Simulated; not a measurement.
Trend from F to At: ionisation energy by Delta-SCF between NIST ground configurations, and size. All-electron calculation, scalar-relativistic Kohn-Sham, BLYP, spin-polarised, spherical densities, finite nucleus; open shells are filled with parallel spins first (spin-orbit coupling, left out, can overturn this in heavy ions); Fermi nuclear charge, rms radius of each element as measured or else 0.836 A^(1/3) + 0.57 fm. Program: a radial shooting solver on a logarithmic mesh with Libxc functionals.

species      configuration  IE (eV)  NIST (eV)  kind  outermost  <r> outermost (bohr)
F             [He] 2s2 2p5   17.851     17.423  exp.         2p                  1.13
Cl            [Ne] 3s2 3p5   12.948     12.968  exp.         3p                  1.87
Br       [Ar] 3d10 4s2 4p5   11.775     11.814  exp.         4p                  2.13
I        [Kr] 4d10 5s2 5p5   10.468     10.451  exp.         5p                  2.50
At                [Hg] 6p5    9.888      9.318  exp.         6p                  2.66

Reference values: NIST Atomic Spectra Database (exp. = measured, semi-emp. = semi-empirical, theory = theoretical value adopted there). Open shells are spherical and high-spin; term and fine-structure splittings are not resolved. Spin-orbit splitting is averaged out at the scalar-relativistic level.

Timing: 10 timed runs behind this took 0.29 to 0.65 s of wall time each (median 0.4 s), on one thread (processor not recorded).
